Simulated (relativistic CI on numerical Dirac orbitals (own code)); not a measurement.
# Ds90+: q coefficients and field-shift factors

Method of calculation: Dirac-Coulomb-Breit CI, separate exchange-only KLI orbitals for each configuration, derivatives by finite differences, unscaled Slater integrals, QED left out (own radial code, finite nucleus).

Configurations in the expansion (outside the closed core [Ne]): 3s2 3p6 3d2, 3s2 3p5 3d3, 3s2 3p4 3d4, 3s 3p6 3d3, 3s 3p5 3d4, 3s2 3p6 3d 4s, 3s2 3p6 3d 4p, 3s2 3p6 4s2. Levels of other configurations are missing.

With x = (α/α₀)² − 1 an excitation energy changes as ω = ω₀ + qx; K = 2q/ω₀ is the relative enhancement. Terms are leading LS components, so labels can repeat. The field-shift factor is F = δν/δ⟨r²⟩ for the transition from the lowest level.

Lowest level 3s2 3p6 3d2 3F_2.

| Level | ω₀ (cm⁻¹) | q (cm⁻¹) | F (GHz/fm²) |
| --- | --- | --- | --- |
| 3s2 3p6 3d2 3P_0 | 344580 | 57490 | 19.9 |
| 3s2 3p6 3d2 3F_3 | 3785861 | 4.022e+06 | 917 |
| 3s2 3p5 3d3 3D°_2 | 3858590 | 495900 | 667 |
| 3s2 3p6 3d2 3P_2 | 3925080 | 4.031e+06 | 913 |
| 3s2 3p6 3d2 1G_4 | 3963319 | 4.003e+06 | 922 |
| 3s2 3p5 3d3 3P°_1 | 3965651 | 525800 | 673 |
| 3s2 3p5 3d3 3F°_3 | 3982829 | 479400 | 676 |
| 3s2 3p5 3d3 3P°_0 | 3992236 | 527800 | 662 |
| 3s2 3p6 3d2 3P_1 | 4012127 | 4.066e+06 | 918 |
| 3s2 3p5 3d3 5F°_3 | 7503803 | 4.491e+06 | 1600 |
| 3s2 3p5 3d3 5G°_4 | 7572130 | 4.47e+06 | 1610 |
| 3s2 3p5 3d3 3P°_2 | 7601144 | 4.496e+06 | 1590 |
| 3s2 3p5 3d3 3H°_6 | 7640186 | 4.394e+06 | 1620 |

At this charge energies of transitions that change n are usually good to better than 1 %, and those within a shell (Δn = 0) to a few per cent.

(1) Which transition from the lowest level has the largest |K|?

Results:

(1) 3s2 3p6 3d2 3F_3 at 3785861 cm⁻¹, K = 2.12.
